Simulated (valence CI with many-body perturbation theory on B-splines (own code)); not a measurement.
# Hyperfine factors and g values of Rn⁷⁸⁺

Calculated by configuration interaction combined with many-body perturbation theory (CI+MBPT): six valence electrons over a frozen Dirac-Fock core [He], radial functions for each j: 9 s, 9 p, 8 d, 6 f, 3 g, 1 h, with the one-electron correlation potential Σ1, the two-electron term Σ2, the three-electron term Σ3, Breit, model QED; selected CI, second order for the rest, scaled by the run's own slope (own B-spline code, finite nucleus).

No measured spectrum was set against this ion. As an estimate, large intervals hold to a few tenths of a per cent, small ones and those within an open d or f shell to about a per cent. Among the levels kept, up to 1900 cm⁻¹ of a level comes from second order outside the variational space, and about a tenth of that is noise between levels of different J, which matters for small intervals.

A/g_I is the dipole constant over the nuclear g factor μ/I (μ in nuclear magnetons, uniformly magnetised nucleus), B/Q the quadrupole constant per barn. Both hold the static response of the core; the bare values leave it out. Large factors of s and p1/2 electrons are usually good to 5 to 10 %; those of open d and f shells near neutrality can be off by tens of per cent, and small factors of p3/2, d and f electrons come from cancelling terms and can be off by a factor of two or in sign, in half-filled shells by more. B is blank for J = 1/2, where it vanishes, and for nearly pure S terms. Energies count from the lowest level. Levels with J = 0 are left out.

Levels are named by their leading jj configuration (3d3/2^4 stands for four electrons in 3d with j = 3/2), which in mixed levels can hold well under half, so a name can repeat and another be missing. Letters in brackets count levels of one name in rising energy.

```tsv
Level	E (eV)	g	A/g_I (MHz)	A/g_I bare	B/Q (MHz/b)	B/Q bare
(2s^2 2p1/2^2 2p3/2^2) J=2	0	1.289	1340000	1370000	91400	91500
(2s^2 2p1/2 2p3/2^3) J=1	2840	1.458	-2320000	-2280000	-1370000	-1370000
(2s^2 2p1/2 2p3/2^3) J=2	2858	1.109	5030000	5040000	-2840000	-2840000
(2s 2p1/2^2 2p3/2^3) J=2	3358	1.448	1.28e+07	1.27e+07	-2730000	-2730000
(2s 2p1/2^2 2p3/2^3) J=1	3463	1.134	-1.02e+07	-10000000	-1220000	-1220000
(2s 2p1/2 2p3/2^4) J=1	6257	1.253	3.17e+07	3.15e+07	-144000	-144000
(2s^2 2p1/2^2 2p3/2 3s) J=2	11675	1.464	4390000	4380000	2720000	2720000
(2s^2 2p1/2^2 2p3/2 3s) J=1	11686	1.120	-1690000	-1630000	1370000	1370000
(2s^2 2p1/2^2 2p3/2 3p1/2) J=1	11831	1.451	493000	531000	1350000	1350000
(2s^2 2p1/2^2 2p3/2 3p1/2) J=2	11832	1.132	2200000	2220000	2690000	2700000
(2s^2 2p1/2^2 2p3/2 3p3/2) J=3	12647	1.304	872000	891000	3550000	3550000
(2s^2 2p1/2^2 2p3/2 3p3/2) J=1	12648	1.311	868000	888000	-1410000	-1410000
(2s^2 2p1/2^2 2p3/2 3p3/2) J=2	12684	1.300	875000	893000	41000	41000
(2s^2 2p1/2^2 2p3/2 3d3/2) J=2	12793	1.023	788000	801000	-968	-947
(2s^2 2p1/2^2 2p3/2 3d3/2) J=3	12802	1.047	786000	799000	2840000	2840000
(2s^2 2p1/2^2 2p3/2 3d3/2) J=1	12807	1.050	783000	797000	-1140000	-1140000
(2s^2 2p1/2^2 2p3/2 3d5/2) J=4	12988	1.223	554000	564000	2860000	2860000
(2s^2 2p1/2^2 2p3/2 3d5/2) J=2	13002	1.204	184000	187000	-1890000	-1890000
(2s^2 2p1/2^2 2p3/2 3d5/2) J=3	13020	1.202	454000	462000	-543000	-543000
(2s^2 2p1/2^2 2p3/2 3d5/2) J=1	13037	1.085	-872000	-893000	314000	314000
(2s^2 2p1/2 2p3/2^2 3s) J=2 [a]	14499	1.566	1910000	1920000	128000	128000
(2s^2 2p1/2 2p3/2^2 3s) J=1 [a]	14514	1.284	-5380000	-5300000	33700	33800
(2s^2 2p1/2 2p3/2^2 3s) J=3	14523	1.285	5860000	5860000	-5570	-5590
(2s^2 2p1/2 2p3/2^2 3s) J=2 [b]	14534	1.003	3070000	3100000	-34200	-34200
(2s^2 2p1/2 2p3/2^2 3s) J=1 [b]	14597	1.284	1.49e+07	1.48e+07	-16800	-16800
(2s^2 2p1/2 2p3/2^2 3p1/2) J=1 [a]	14651	1.621	-3190000	-3130000	50100	50100
(2s^2 2p1/2 2p3/2^2 3p1/2) J=2 [a]	14658	1.179	2170000	2190000	11400	11400
(2s^2 2p1/2 2p3/2^2 3p1/2) J=3	14674	1.063	4400000	4410000	-23000	-23000
(2s^2 2p1/2 2p3/2^2 3p1/2) J=2 [b]	14729	1.282	2090000	2110000	75000	75100
(2s^2 2p1/2 2p3/2^2 3p1/2) J=1 [b]	14742	0.616	1.05e+07	1.04e+07	-3930	-3940
(2s 2p1/2^2 2p3/2^2 3s) J=3	14947	1.513	1.10e+07	1.10e+07	241000	241000
(2s 2p1/2^2 2p3/2^2 3s) J=2 [a]	14985	1.348	1.10e+07	1.09e+07	122000	122000
```

Run time: the calculation behind this took 6.6 min on one thread of Intel Xeon at 2.3 GHz. The host was shared with other jobs.
